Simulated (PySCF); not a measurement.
Point groups of optimised structures. The calculation used PBE0/pcSseg-1 in PySCF (dipole) on a GFN2-xTB geometry, gas phase. The symmetry is that of the one conformer found, every atom within 0.08 Å of its image; none is proved a minimum here.

Problem. Point group, rotor type and polarity of `[CH3:1][CH2:2][Si@H:3]([O:4][CH:5]=[O:6])[S:7][CH3:8]` with C1–C2–Si3–O4 177°, C2–Si3–O4–C5 177°, Si3–O4–C5–O6 0°, C2–Si3–S7–C8 -168°?

Solution. C1; asymmetric top; symmetry number 1; this conformer is chiral (no improper operation); dipole 1.54 D; A, B, C = 1756, 1111, 736.8 MHz.

Problem. What symmetry has `[CH3:1][S:2][Si@@H:3]([NH2:4])[CH2:5][SiH2:6][SiH2:7][C:8]#[N:9]` with C1–S2–Si3–N4 175°, S2–Si3–N4–H 72° and -60°, S2–Si3–C5–Si6 175°, Si3–C5–Si6–Si7 60°, C5–Si6–Si7–C8 34°?

Solution. C1; asymmetric top; symmetry number 1; this conformer is chiral (no improper operation); dipole 3.87 D; A, B, C = 1420, 436.4, 375.3 MHz.

Problem. What symmetry has `[CH3:1][CH2:2][C@@H:3]([CH3:4])[n:5]1[n:6][cH:7][c:8]([F:9])[n:10]1` with C1–C2–C3–C4 173°, C2–C3–N5–N6 123°?

Solution. C1; near-prolate asymmetric top; symmetry number 1; this conformer is chiral (no improper operation); dipole 1.95 D; A, B, C = 2256, 884.1, 830.0 MHz.

Cost: 3 timed runs behind this (PBE0/pcSseg-1 NMR shielding; inputs of 18 to 21 atoms) needed 73 to 96 s of wall time each, on one thread of Arm Neoverse N1 or Arm Neoverse V1 (where recorded). Some hosts were shared with other jobs.
